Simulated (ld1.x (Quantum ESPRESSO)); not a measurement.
# Logarithmic derivatives: chlorine (Cl), ultrasoft

ld1.x (Quantum ESPRESSO) 7.5 input, shortened:

```
&input
   title='Cl', zed=17., rel=0, dft='PZ', iswitch=3,
   config='[Ne] 3s1.5 3p5.5'
 /
 &inputp
   pseudotype=3, tm=.true., lloc=-1, rcloc=0.50,
   nlcc=.true., rcore=0.55
 /
4
2S  1  0   2.00   0.00  0.85  0.90  0.0
3S  2  0   1.50   0.00  0.85  0.90  0.0
2P  2  1   6.00   0.00  0.60  0.65  0.0
3P  3  1   5.50   0.00  0.60  0.65  0.0
 &test
   configts(1)='2s2 2p6 3s1.5 3p5.5'
 /
```

The phase is arctan(r·u′/u) with u = r·R(r), unwrapped; energies in Ry, scanned from -20 to 5 Ry. A pole is an energy at which the radial function vanishes at the test radius. The pseudo phase is shifted by a multiple of π to meet the all-electron one at the reference energy, and phase errors are pseudo minus all-electron; the curves can meet again beyond the range given. Levels narrower than the energy grid can be missing from the lists of poles.

Q: For each channel, where are the poles, and over which energies does the pseudopotential scatter like the atom?

A:

```json
{"channel": "s", "radius (bohr)": "1.00", "reference energy (Ry)": "-1.53", "poles, all-electron": "-17.72", "poles, pseudo": "-18.86", "unbroken range about the reference energy with phases within 0.05 rad": "not even at the reference energy", "phase error 1 Ry above the reference energy (rad)": "+0.423"}
{"channel": "p", "radius (bohr)": "1.00", "reference energy (Ry)": "-0.66", "poles, all-electron": "-13.52", "poles, pseudo": "-14.72, -5.91", "unbroken range about the reference energy with phases within 0.05 rad": "not even at the reference energy", "phase error 1 Ry above the reference energy (rad)": "+0.325"}
```

A Bessel basis up to 400 Ry misses an occupied level by 2.46 Ry, so cutoffs and ghosts were not judged. Its overlap operator is not positive definite in a basis up to 400 Ry (lowest eigenvalue s -0.26), so the file is unfit for use: the generalised eigenproblem breaks down once the basis is large enough, and its test numbers describe a broken file. The potential misses its own reference levels by up to 16.0 eV, so it is not fit for use.

Phases in the s channel:

```tsv
E (Ry)	all-electron	pseudo
-20.00	1.014	-0.672
-19.52	0.758	-1.348
-19.04	-0.144	-1.534
-18.56	-1.179	-1.616
-18.08	-1.476	-1.661
-17.60	-1.592	-1.691
-17.12	-1.653	-1.712
-16.64	-1.692	-1.729
-16.16	-1.720	-1.742
-15.68	-1.741	-1.753
-15.20	-1.758	-1.762
-14.72	-1.773	-1.770
-14.24	-1.786	-1.778
-13.76	-1.797	-1.785
-13.28	-1.808	-1.792
-12.80	-1.819	-1.798
-12.32	-1.829	-1.805
-11.84	-1.839	-1.811
-11.36	-1.850	-1.817
-10.88	-1.860	-1.823
-10.40	-1.870	-1.829
-9.92	-1.881	-1.834
-9.44	-1.893	-1.840
-8.96	-1.904	-1.847
-8.48	-1.917	-1.853
-8.00	-1.930	-1.859
-7.52	-1.944	-1.866
-7.04	-1.959	-1.873
-6.56	-1.975	-1.880
-6.08	-1.993	-1.887
-5.60	-2.012	-1.895
-5.12	-2.033	-1.902
-4.64	-2.056	-1.911
-4.16	-2.082	-1.919
-3.68	-2.110	-1.929
-3.20	-2.143	-1.938
-2.72	-2.179	-1.948
-2.24	-2.220	-1.959
-1.76	-2.268	-1.971
-1.28	-2.323	-1.983
-0.80	-2.387	-1.996
-0.32	-2.461	-2.010
0.16	-2.548	-2.025
0.64	-2.649	-2.041
1.12	-2.766	-2.058
1.60	-2.899	-2.077
2.08	-3.046	-2.098
2.56	-3.203	-2.120
3.04	-3.362	-2.145
3.52	-3.515	-2.172
4.00	-3.658	-2.201
4.48	-3.785	-2.235
4.96	-3.896	-2.272
```

The calculation behind this took 2.1 s of wall time on one thread (processor not recorded).
